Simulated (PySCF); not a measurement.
Spectrum to structure. The calculation used PySCF 2.14.0, density-fitted response routines, TDDFT B3LYP/def2-SVPD, vertical, gas phase, core orbitals frozen in the response. Geometries: PBE0-D3(BJ)/def2-SVP, one conformer each. Relativistic effects are left out although some hold elements past zinc.

| state | E (eV) | f | main configurations (H = HOMO, L = LUMO) |
| --- | --- | --- | --- |
| S1 | 2.14 | 0.0000 | H→L (100%) |
| S2 | 5.06 | 0.247 | H-1→L (92%) |
| S3 | 5.11 | 0.059 | H→L+1 (99%) |
| S4 | 5.63 | 0.011 | H→L+2 (99%) |
| S5 | 5.77 | 0.0003 | H-2→L (98%) |
| S6 | 6.35 | 0.045 | H→L+4 (97%) |

Orbital energies (eV): HOMO-3 -10.41, HOMO-2 -9.49, HOMO-1 -7.42, HOMO -5.80, LUMO -2.40, LUMO+1 0.10, LUMO+2 0.82.

**Question.** Which candidate is it? All have the formula C3H6Se.
A. `[Se](C)C=C`
B. `CC(C)=[Se]`
C. `C1[Se]CC1`

**Answer.** B. Its S1, at 2.14 eV, is the lowest among the candidates; the nearest of the others has S1 at 3.76 eV. S1 is HOMO→LUMO (100%). Löwdin shares by element: HOMO selenium 79%, carbon 11% or more; LUMO carbon 49%, selenium 41%. At the same level the other candidates give, for their lowest levels:
- `C1C[Se]C1`: 3.76 eV (f 0.000); 5.18 eV (f 0.020); 5.39 eV (f 0.029); 5.85 eV (f 0.040); 6.15 eV (f 0.039); T1 3.32 eV; HOMO -5.85, LUMO -0.83 eV
- `C=C[Se]C`: 4.60 eV (f 0.000); 5.29 eV (f 0.216); 5.43 eV (f 0.021); 5.61 eV (f 0.002); 6.22 eV (f 0.010); T1 3.78 eV; HOMO -5.87, LUMO -0.21 eV
Triplets come from the Tamm–Dancoff approximation.

Run times: 3 timed runs behind this (TDDFT B3LYP/def2-SVPD; inputs of 10 atoms) needed 25 to 41 s of wall time each, on one thread of Arm Neoverse V2 (where recorded). Some hosts were shared with other jobs.
